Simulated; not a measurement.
Harmonic frequencies (cm⁻¹) at PBE0-D4/def2-TZVP from the program: 176, 235, 290, 494, 660, 733, 815, 898, 922, 945, 1007, 1056, 1119, 1166, 1202, 1350, 1401, 1418, 1484, 1494, 2722, 3035, 3098, 3110, 3110, 3121, 3185.

Q: Which molecule is it?
A. `BC1CC1`
B. `CC1BC1`
C. `CB1CC1`
D. `B1CCC1`

A: B.

Wall-clock times of runs on species here: PBE0-D4/def2-TZVP vibrational analysis (4 runs), 1.9 to 4 min each. They ran on 2 threads of various AMD EPYC and Arm Neoverse processors. Shared hosts; development build.
